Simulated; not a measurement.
Coupled-cluster run, CHClF₄Si (`F[SiH](Cl)C(F)(F)F`).

```yaml
crystal:
  periodic: [false, false, false]
  atoms:
    - {symbol: F, position_ang: [-0.907147, -1.841772, 0.301867]}
    - {symbol: Si, position_ang: [0.308148, -0.905725, -0.083397]}
    - {symbol: Cl, position_ang: [1.784163, -1.085455, 1.282627]}
    - {symbol: C, position_ang: [-0.346288, 0.906026, -0.029349]}
    - {symbol: F, position_ang: [-1.358280, 1.069670, -0.898764]}
    - {symbol: F, position_ang: [-0.795280, 1.261374, 1.179913]}
    - {symbol: F, position_ang: [0.618253, 1.774790, -0.374392]}
    - {symbol: H, position_ang: [0.788533, -1.236008, -1.434303]}
basis:
  gaussian: {orbitals: def2-SVP}
correlation: {method: ccsd_t}
```

```sh
$ dft run in.yaml --threads 4 --pin off --events-out ev --progress --plain
```

Output of the program, abridged:

```
Functional definition: HF
1040 factors; integrals over basis functions are off by at most 9.8e-4 eV
mean field evaluation 1: about -32218.1701 eV, gradient 4.7e1 eV
mean field evaluation 2: about -32218.2501 eV, gradient 4.7e1 eV
mean field evaluation 4: about -32222.6289 eV, gradient 3.2e0 eV
mean field evaluation 8: about -32222.6745 eV, gradient 2.0e-1 eV
mean field -32222.67468951 eV, -1184.1614535262 hartree, gradient 1.5e-6 eV, S^2 0.000000; 0 other end points of the search recorded, 0 dependent functions left out
15 core orbitals not correlated: weight in the atoms' cores, before any rotation towards them, 1.000 or more for the frozen orbitals, at most 0.000 for the correlated occupied ones
reference -32222.67468951 eV, -1184.1614535262 hartree; 22, 22 occupied and 74, 74 virtual orbitals, 1040 factors
second order -29.47988614 eV of doubles, -0.00000000 eV of singles
cycle   1  -29.62101028 eV  change   -1.4e-1 eV  update   1.2e-1
cycle   2  -30.21578896 eV  change   -5.9e-1 eV  update   3.2e-2
cycle   3  -30.36662970 eV  change   -1.5e-1 eV  update   1.6e-2
cycle   4  -30.35818253 eV  change    8.4e-3 eV  update   3.2e-3
cycle   5  -30.35571631 eV  change    2.5e-3 eV  update   1.4e-3
cycle   6  -30.35622878 eV  change   -5.1e-4 eV  update   4.0e-4
cycle   7  -30.35606938 eV  change    1.6e-4 eV  update   1.3e-4
cycle   8  -30.35597228 eV  change    9.7e-5 eV  update   3.8e-5
cycle   9  -30.35598556 eV  change   -1.3e-5 eV  update   1.1e-5
perturbative correction -0.59551523 eV, -0.0218847812 hartree
Total energy: -32253.62619031 eV, -1185.2989002008 hartree
```

Hardware: 4 threads of a server CPU on a shared host. Wall time 11 s, peak host memory 0.57 GiB.

The correlation energy is -30.952 eV, 1.9 % of it from (T); the T1 diagnostic reads 0.0117.
